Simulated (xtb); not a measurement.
C2H6Se2, triplet, geometry from GFN2-xTB (a higher spin typed on purpose: for a closed-shell molecule this is an excited state); GFN2-xTB (xtb).

A correct input:

Input for xtb:
```
$ xtb mol.xyz --gfn 2 --chrg 0 --uhf 2 --json

# file mol.xyz
10

C      2.40875418    -0.26064206    -0.23201032
Se     1.01985446     0.63884044     0.78167986
Se    -1.02004397    -0.60506750    -0.80786586
C     -2.40809348     0.14289589     0.32330536
H      3.07404785     0.48926084    -0.65116992
H      1.94591868    -0.84423107    -1.02483603
H      2.95997754    -0.91019872     0.44271511
H     -3.08089474     0.73094318    -0.29492084
H     -1.94549437     0.76861453     1.08346566
H     -2.95107589    -0.67619174     0.78729998
```

It converges to -13.64124 Eh.

Edit:
```diff
 # file mol.xyz
-10
+11
```

What does the program do after this edit?

The first line of the XYZ file counts one atom too many. The program stops before any SCF cycle: `-1- Error: Atom number missmatch in xyz file`.

Edit:
```diff
-$ xtb mol.xyz --gfn 2 --chrg 0 --uhf 2 --json
+$ xtb mol.xyz --gfn 2 --chrg 0 --uhf 2 --optimise --json
```

What does the program do after this edit?

An option is misspelt. The program ignores the option; the run is otherwise unchanged.

Edit:
```diff
 10
-
```

What does the program do after this edit?

The XYZ file lacks its comment line. The program stops before any SCF cycle: `-1- Error: Atom number missmatch in xyz file`.

Edit:
```diff
 # file mol.xyz
-10
+9
-H      3.07404785     0.48926084    -0.65116992
```

What happens when this is run?

The line of atom 5 (H) was lost. The run ends without an error, but with the wrong result: -13.08387 Eh against -13.64124 Eh for the correct input (349.8 kcal/mol). Signs: gap 0.31 eV in place of 4.01 eV; gradient norm 0.083 Eh/bohr in place of 0.000 Eh/bohr.
